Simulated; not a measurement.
## Energy profile

The step: C₂H₆AlF ([CH3][Al]([CH3])[F]) + H₂S → CH₄AlFS ([CH3][Al]([F])[SH]) + CH₄; bonds formed: C2–H5; dative contacts that become bonds: Al1–S6; bonds broken: Al1–C2, H5–S6 (atoms numbered as in the saddle structure below).

```xyz
13
angstrom
Al -0.6165 -0.1492 0.0073
C 1.1065 -0.1286 1.1560
C -0.3657 -0.8821 -1.7692
F -1.8959 -0.5741 0.9812
H 0.4053 1.2158 0.7295
S -0.5661 2.2560 0.0460
H 2.0293 -0.0875 0.5737
H 0.9308 -1.1833 1.4228
H 1.2689 0.3706 2.1149
H 0.4493 -0.3825 -2.3006
H -0.1281 -1.9494 -1.7312
H -1.2714 -0.7696 -2.3714
H -1.3464 2.2640 1.1410
```

Electronic energies by CCSD(T) at an estimated basis limit (MP2 extrapolated from triple and quadruple zeta, plus CCSD(T) − MP2 in triple zeta), on PBE0-D4/def2-TZVP structures; C$_{2}$H$_{8}$AlFS, closed shell; no counterpoise correction. Computed with an electronic-structure code (basis: def2-TZVPP and def2-QZVPP); correlated methods freeze the cores. Extrapolation: Hartree–Fock as exp(−7.88 √X), correlation as X^−2.97.

Give the profile in kJ/mol, counted from the separated reactants. (To be estimated.)

The calculation gives:
```
                                                                                                                                              point  kJ/mol
separated: C$_{2}$H$_{6}$AlF (linked as [CH3][Al]([CH3])[F]; Al1, C2, C3, F4, H7, H8, H9, H10, H11, H12; singlet) + H$_{2}$S (H5, S6, H13; singlet)     0.0
                                                                                                                                    start structure   -49.4
                                                                                                                                             saddle    31.3
                                                                                                                                      end structure  -132.1
      separated: CH$_{4}$AlFS (linked as [CH3][Al]([F])[SH]; Al1, C3, F4, S6, H10, H11, H12, H13; singlet) + CH$_{4}$ (C2, H5, H7, H8, H9; singlet)  -121.8
```

T1 diagnostic: at most 0.012.

Exchanges of this kind with a chalcogen hydride build sulfide and selenide films.

For scale, one of the runs: CCSD(T)/def2-TZVPP, 289 basis functions, launched by `dft run in.yaml --threads 8 --pin off --events-out ev --progress --plain --max-ram 19148MiB`. Time: 2.1 min of wall clock on 8 CPU threads of an Arm Neoverse V2; the host was shared. Peak host memory: 8.8 GiB.
